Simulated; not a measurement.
Species: Hf I. Configuration: [Xe] 4f14 5d2 7s2 (not the ground configuration).

Calculated with a radial shooting solver on a logarithmic mesh with Libxc functionals: Dirac Kohn-Sham, PBEsol, spin-unpolarised, spherical densities, point nucleus; open shells are shared between the two j in proportion to 2j + 1.

Energy parts (eV):
total: -410691.93
kinetic: 459460.29
electron-nucleus: -1022554.60
Hartree: 160699.21
exchange-correlation: -8296.83

Orbitals (lengths in bohr, moments of r in powers of bohr; r(max) is where P^2 peaks; r(90%) holds 90 % of the orbital's charge):
[
 {"orbital": "1s1/2", "occ.": "2", "eigenvalue (eV)": "-65183.66", "r(max)": "0.01190", "r(90%)": "0.0345", "<r>": "0.01899"},
 {"orbital": "2s1/2", "occ.": "2", "eigenvalue (eV)": "-11146.42", "r(max)": "0.06826", "r(90%)": "0.125", "<r>": "0.07978"},
 {"orbital": "2p1/2", "occ.": "2", "eigenvalue (eV)": "-10646.14", "r(max)": "0.05092", "r(90%)": "0.110", "<r>": "0.06613"},
 {"orbital": "2p3/2", "occ.": "4", "eigenvalue (eV)": "-9454.875", "r(max)": "0.05755", "r(90%)": "0.120", "<r>": "0.07386"},
 {"orbital": "3s1/2", "occ.": "2", "eigenvalue (eV)": "-2544.717", "r(max)": "0.1924", "r(90%)": "0.306", "<r>": "0.2082"},
 {"orbital": "3p1/2", "occ.": "2", "eigenvalue (eV)": "-2322.995", "r(max)": "0.1804", "r(90%)": "0.298", "<r>": "0.1981"},
 {"orbital": "3p3/2", "occ.": "4", "eigenvalue (eV)": "-2067.736", "r(max)": "0.1941", "r(90%)": "0.318", "<r>": "0.2125"},
 {"orbital": "3d3/2", "occ.": "4", "eigenvalue (eV)": "-1692.443", "r(max)": "0.1524", "r(90%)": "0.290", "<r>": "0.1864"},
 {"orbital": "3d5/2", "occ.": "6", "eigenvalue (eV)": "-1636.758", "r(max)": "0.1562", "r(90%)": "0.296", "<r>": "0.1908"},
 {"orbital": "4s1/2", "occ.": "2", "eigenvalue (eV)": "-517.8832", "r(max)": "0.4378", "r(90%)": "0.673", "<r>": "0.4682"},
 {"orbital": "4p1/2", "occ.": "2", "eigenvalue (eV)": "-427.0974", "r(max)": "0.4383", "r(90%)": "0.691", "<r>": "0.4746"},
 {"orbital": "4p3/2", "occ.": "4", "eigenvalue (eV)": "-368.5979", "r(max)": "0.4674", "r(90%)": "0.739", "<r>": "0.5076"},
 {"orbital": "4d3/2", "occ.": "4", "eigenvalue (eV)": "-219.4200", "r(max)": "0.4660", "r(90%)": "0.795", "<r>": "0.5286"},
 {"orbital": "4d5/2", "occ.": "6", "eigenvalue (eV)": "-208.7076", "r(max)": "0.4753", "r(90%)": "0.812", "<r>": "0.5402"},
 {"orbital": "4f5/2", "occ.": "6", "eigenvalue (eV)": "-24.7154", "r(max)": "0.4517", "r(90%)": "1.14", "<r>": "0.6703"},
 {"orbital": "4f7/2", "occ.": "8", "eigenvalue (eV)": "-22.9700", "r(max)": "0.4569", "r(90%)": "1.16", "<r>": "0.6830"},
 {"orbital": "5s1/2", "occ.": "2", "eigenvalue (eV)": "-73.8259", "r(max)": "1.016", "r(90%)": "1.64", "<r>": "1.136"},
 {"orbital": "5p1/2", "occ.": "2", "eigenvalue (eV)": "-48.1275", "r(max)": "1.099", "r(90%)": "1.86", "<r>": "1.265"},
 {"orbital": "5p3/2", "occ.": "4", "eigenvalue (eV)": "-40.3224", "r(max)": "1.187", "r(90%)": "2.02", "<r>": "1.373"},
 {"orbital": "5d3/2", "occ.": "0.8", "eigenvalue (eV)": "-9.0984", "r(max)": "1.619", "r(90%)": "3.32", "<r>": "2.113"},
 {"orbital": "5d5/2", "occ.": "1.2", "eigenvalue (eV)": "-8.5328", "r(max)": "1.669", "r(90%)": "3.43", "<r>": "2.183"},
 {"orbital": "7s1/2", "occ.": "2", "eigenvalue (eV)": "-2.1000", "r(max)": "7.141", "r(90%)": "10.7", "<r>": "7.607"}
]

The highest occupied level is 7s1/2 at -2.100 eV. The density falls to 0.001 e/bohr^3 at r = 3.74 bohr. Summed over all electrons, <r^2> = 169.4 bohr^2, which gives a Langevin (diamagnetic) susceptibility term of -134 x 10^-6 cm^3/mol.

Timing: the run behind this needed 0.29 s (wall time) on one thread (processor not recorded).
